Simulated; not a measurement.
Species: Am+. Configuration: [Rn] 5f7 7s1. Method: Dirac Kohn-Sham, exchange-only LDA, spin-unpolarised, spherical densities, finite nucleus; open shells fill j = l - 1/2 first; Fermi nuclear charge, rms radius 5.9048 fm; computed with a radial shooting solver on a logarithmic mesh with Libxc functionals.

X-ray form factor f0, the Fourier transform of the density (f0(0) = 94):

| sin(theta)/lambda (1/angstrom) | f0 (electrons) |
|---|---|
| 0.05 | 92.699 |
| 0.1 | 89.361 |
| 0.15 | 84.997 |
| 0.2 | 80.300 |
| 0.25 | 75.640 |
| 0.3 | 71.229 |
| 0.4 | 63.499 |
| 0.5 | 57.158 |
| 0.6 | 51.856 |
| 0.8 | 43.381 |
| 1 | 36.935 |
| 1.25 | 30.704 |
| 1.5 | 25.720 |
| 2 | 18.661 |

The calculation behind this took 0.22 s of wall time on one thread (processor not recorded).
